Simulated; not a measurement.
An input meant for W(C2H4)(CO)5 (C₇H₄O₅W) (charge 0, singlet; scaled by 1.12; with a point charge).

```yaml
crystal:
  periodic: [false, false, false]
  atoms:
    - {symbol: W, position_ang: [-0.000701, -0.000359, -0.603225]}
    - {symbol: C, position_ang: [0.006881, -0.775703, 2.024855]}
    - {symbol: C, position_ang: [-0.001924, 0.777871, 2.024088]}
    - {symbol: H, position_ang: [-1.028803, -1.403222, 2.211728]}
    - {symbol: H, position_ang: [1.050095, -1.391458, 2.209074]}
    - {symbol: H, position_ang: [1.034207, 1.405547, 2.207917]}
    - {symbol: H, position_ang: [-1.044684, 1.393855, 2.210042]}
    - {symbol: C, position_ang: [-0.003275, -0.001458, -2.863422]}
    - {symbol: O, position_ang: [-0.004702, -0.002033, -4.156037]}
    - {symbol: C, position_ang: [2.309271, 0.008487, -0.553161]}
    - {symbol: O, position_ang: [3.599259, 0.013378, -0.522666]}
    - {symbol: C, position_ang: [-2.310573, -0.009163, -0.547876]}
    - {symbol: O, position_ang: [-3.600494, -0.013956, -0.514531]}
    - {symbol: C, position_ang: [0.285386, 3.597501, -0.533626]}
    - {symbol: O, position_ang: [-0.014614, 3.597501, -0.833626]}
    - {symbol: C, position_ang: [0.007674, -2.314089, -0.730428]}
    - {symbol: O, position_ang: [0.012003, -3.598447, -0.829764]}
basis:
  gaussian: {orbitals: def2-mTZVP, point_charges: [{charge: 1.00, position_ang: [7.388, 0.022, 0.392]}]}
hamiltonian: {xc: {name: wB97}, pseudopotentials: {relativity: scalar}}
scf: {lower_state_search: off}
```

```sh
$ dft run in.yaml --threads 2 --pin off --events-out ev --progress --plain --max-ram 32768MiB --backend cuda --devices 0, --max-vram 18GiB
```

It prints (some lines left out):

```
Functional definition: wB97
2566 factors; their error is unknown
919 factors; integrals over basis functions are off by at most 3.3e-5 eV
mean field evaluation 1: about -19104.8106 eV, gradient 1.5e2 eV
mean field evaluation 2: about -18975.7488 eV, gradient 2.9e2 eV
mean field evaluation 4: about -19135.9175 eV, gradient 3.7e1 eV
mean field evaluation 8: about -19138.9806 eV, gradient 1.4e0 eV
mean field evaluation 16: about -19138.9631 eV, gradient 3.2e-2 eV
mean field evaluation 32: about -19138.9631 eV, gradient 1.6e-4 eV
mean field -19138.96308568 eV, -703.3439205435 hartree, gradient 1.7e-6 eV, S^2 0.000000; 0 other end points of the search recorded, 0 dependent functions left out
reference -19138.96306993 eV, -703.3439199647 hartree; 50, 50 occupied and 251, 251 virtual orbitals, 2566 factors
Total energy: -19138.96306993 eV, -703.3439199647 hartree
Relativity: scalar
Checks for a lower state left out: stability, starts, cluster_reference, orbital_swaps, neighbouring_geometries, increment
```

Task: What is wrong with this run?

Result: One atom was put on top of another. The run converged. The result belongs to that input, not to the species as meant.

The run behind this (17 atoms in its input) took 6 s of wall time on one NVIDIA H100 GPU, with 2 threads of AMD EPYC 7R13. The host and GPU were shared, so the time is rough. The program was a development build.
